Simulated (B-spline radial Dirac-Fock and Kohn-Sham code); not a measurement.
The L3-M45M45 Auger spectrum of No²⁺

System: No²⁺, configuration 1s2 2s2 2p6 3s2 3p6 3d10 4s2 4p6 4d10 4f14 5s2 5p6 5d10 5f14 6s2 6p6.

Input file task.json (cfg lists n, l and occupation; rrms is the nuclear radius in fm):

```json
{"items": [{
  "Z": 102,
  "q": 2,
  "cfg": [[1, 0, 2], [2, 0, 2], [2, 1, 6], [3, 0, 2], [3, 1, 6], [3, 2, 10], [4, 0, 2], [4, 1, 6], [4, 2, 10], [4, 3, 14], [5, 0, 2], [5, 1, 6], [5, 2, 10], [5, 3, 14], [6, 0, 2], [6, 1, 6]],
  "A": 259,
  "rrms": 5.8989,
  "do": ["binding", "quiet", "double"]
}]}
```

Launch: `python xray_run.py task.json out`

Model: Dirac-Fock energy differences between relaxed states, corrected for Breit and QED terms. Program: a radial atomic solver. The two-hole levels come from diagonalising the Coulomb interaction among the jj configurations; intensities are independent-particle Coulomb rates. Kinetic energies are from the vacuum level. Correlation and solid-state effects are left out.

```
kinetic energy (eV)  J  leading jj holes (weight)  leading LS term (weight)
            11624.3  0                M4M4 (1.00)                ³P0 (0.56)
            11658.8  2                M4M4 (1.00)                ³F2 (0.65)
            11932.8  4                M4M5 (1.00)                ¹G4 (0.83)
            11933.8  1                M4M5 (1.00)                ³P1 (1.00)
            11940.4  2                M4M5 (1.00)                ³P2 (0.51)
            11954.5  3                M4M5 (1.00)                ³F3 (1.00)
            12196.0  0                M5M5 (1.00)                ¹S0 (0.56)
            12225.6  2                M5M5 (1.00)                ¹D2 (0.48)
            12237.8  4                M5M5 (1.00)                ³F4 (0.83)
```

The intensity is shared as follows: 11932.8 eV 47.2 %, 12237.8 eV 25.9 %, 11954.5 eV 8.1 %, 12225.6 eV 7.7 %, 11940.4 eV 6.1 %, 11658.8 eV 2.7 %, 12196.0 eV 1.4 %, 11624.3 eV 0.5 %, 11933.8 eV 0.4 %.

The strongest line, by its leading LS label ¹G4, lies at 11932.8 eV. The mean weight of the leading component is 1.00 in jj and 0.71 in LS coupling, so jj labels describe these levels better.

Values without a named source are computed, but for edge energies of neutral atoms, which are taken from tables.
